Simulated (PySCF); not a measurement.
Someone meant to run M06L/def2-TZVP (PySCF) on BeF2 (SMILES [F][Be][F]), singlet, at a GFN2-xTB geometry (such geometries of metal compounds can be far from the true shape).

Here is a job for PySCF.
```python
from pyscf import gto, scf, dft

mol = gto.M(
    atom='''
Be    0.00000000    0.00000000    0.00000000
F    -0.00000000   -0.00000000   -1.36953917
F     0.00000000    0.00000000    1.36953917
''',
    basis='def2-tzvp',
    verbose=4,
)

mf = dft.RKS(mol)
mf.xc = 'm06l'
mf.max_cycles = 200
mf.conv_tol = 1e-2
mf.kernel()
```

It wrote (shortened):

```
PySCF version 2.14.0

[INPUT] verbose = 4
[INPUT] num. atoms = 3
[INPUT] num. electrons = 22
[INPUT] charge = 0
[INPUT] spin (= nelec alpha-beta = 2S) = 0
[INPUT] symmetry False subgroup None
[INPUT] Mole.unit = angstrom
[INPUT] Symbol           X                Y                Z      unit          X                Y                Z       unit  Magmom
[INPUT]  1 Be     0.000000000000   0.000000000000   0.000000000000 AA    0.000000000000   0.000000000000   0.000000000000 Bohr   0.0
[INPUT]  2 F      0.000000000000   0.000000000000  -1.369539170000 AA    0.000000000000   0.000000000000  -2.588053948164 Bohr   0.0
[INPUT]  3 F      0.000000000000   0.000000000000   1.369539170000 AA    0.000000000000   0.000000000000   2.588053948164 Bohr   0.0

nuclear repulsion = 43.4689547641781
number of shells = 31
number of NR pGTOs = 120
number of NR cGTOs = 81
basis = def2-tzvp
ecp = {}

******** <class 'pyscf.dft.rks.RKS'> ********
method = RKS
initial guess = minao
damping factor = 0
level_shift factor = 0
DIIS = <class 'pyscf.scf.diis.CDIIS'>
diis_start_cycle = 1
diis_space = 8
diis_damp = 0
SCF conv_tol = 0.01
SCF conv_tol_grad = None
SCF max_cycles = 50
direct_scf = True
direct_scf_tol = 1e-13
XC library pyscf.dft.libxc version 7.1.2
    S. Lehtola, C. Steigemann, M. J. T. Oliveira, and M. A. L. Marques,  SoftwareX 7, 1–5 (2018)
XC functionals = m06l
    Y. Zhao and D. G. Truhlar,  J. Chem. Phys. 125, 194101 (2006)
    Y. Zhao and D. G. Truhlar,  J. Chem. Phys. 125, 194101 (2006)
    Y. Zhao and D. G. Truhlar,  Theor. Chem. Acc. 120, 215 (2008)
radial grids:
    Treutler-Ahlrichs [JCP 102, 346 (1995); DOI:10.1063/1.469408] (M4) radial grids

becke partition: Becke, JCP 88, 2547 (1988); DOI:10.1063/1.454033
pruning grids: <function nwchem_prune>
grids dens level: 3
symmetrized grids: False
atomic radii adjust function: <function treutler_atomic_radii_adjust>
small_rho_cutoff = 0
<class 'pyscf.dft.rks.RKS'> does not have attributes  max_cycles
Set gradient conv threshold to 0.1
Initial guess from minao.
tot grids = 42248
init E= -214.653801313814
  HOMO = -0.514971551095691  LUMO = -0.0742690437465754  gap/eV = 11.99213
cycle= 1 E= -214.535413418513  delta_E= 0.118  |g|= 0.869  |ddm|= 1.84
  HOMO = -0.212955057068757  LUMO = -0.0123780047210467  gap/eV = 5.45798
cycle= 2 E= -214.242579269692  delta_E= 0.293  |g|= 1.64  |ddm|= 1.04
  HOMO = -0.36928509208428  LUMO = -0.0262599015987561  gap/eV = 9.33419
cycle= 3 E= -214.650593250271  delta_E= -0.408  |g|= 0.048  |ddm|= 0.69
  HOMO = -0.366383019840763  LUMO = -0.0312154691195445  gap/eV = 9.12037
cycle= 4 E= -214.651199780521  delta_E= -0.000607  |g|= 0.0198  |ddm|= 0.053
  HOMO = -0.371279694141579  LUMO = -0.0325129051872821  gap/eV = 9.21831
Extra cycle  E= -214.651138415692  delta_E= 6.14e-05  |g|= 0.0274  |ddm|= 0.0239
converged SCF energy = -214.651138415692
```

Problem. What went wrong, and how is it mended?

Solution. mf.max_cycles is no attribute (max_cycle is), and conv_tol is loose. The run ends without an error, but with the wrong result: -214.65114 Eh against -214.65125 Eh for the correct input (0.070 kcal/mol). Mend: drop both lines.
```diff
 mf.xc = 'm06l'
-mf.max_cycles = 200
-mf.conv_tol = 1e-2
 mf.kernel()
```
